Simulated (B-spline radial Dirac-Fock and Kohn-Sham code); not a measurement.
X-ray scattering factor of In¹⁶⁺

System: the In¹⁶⁺ ion in the configuration [Ar] 3d10 4s2 4p3.

Level of theory: Dirac-Fock densities; a radial B-spline solver. f₀ is the Fourier transform of the spherical electron density, S the Waller-Hartree incoherent function, and s = sin θ/λ.

| s (Å⁻¹) | f₀ | S |
| --- | --- | --- |
| 0 | 33.000 | 0.000 |
| 0.08 | 32.726 | 0.294 |
| 0.1 | 32.574 | 0.454 |
| 0.12 | 32.391 | 0.647 |
| 0.15 | 32.059 | 0.990 |
| 0.18 | 31.663 | 1.391 |
| 0.23 | 30.879 | 2.160 |
| 0.28 | 29.964 | 3.017 |
| 0.35 | 28.524 | 4.288 |
| 0.43 | 26.751 | 5.742 |
| 0.53 | 24.502 | 7.461 |
| 0.65 | 21.951 | 9.328 |
| 0.81 | 18.971 | 11.532 |
| 1 | 16.025 | 13.835 |
| 1.24 | 12.961 | 16.366 |
| 1.54 | 9.953 | 19.044 |
| 1.9 | 7.530 | 21.652 |
| 2.35 | 5.919 | 24.118 |
| 2.91 | 4.908 | 26.282 |
| 3.6 | 3.971 | 28.111 |
| 4.46 | 2.926 | 29.594 |
| 5.52 | 2.027 | 30.660 |
| 6.83 | 1.460 | 31.383 |

f₀ starts at the number of electrons, 33, and has fallen to half at s ≈ 0.97 Å⁻¹. The sum of ⟨r²⟩ over the electrons is 5.863 bohr².

Values without a named source are computed, but for edge energies of neutral atoms, which are taken from tables.
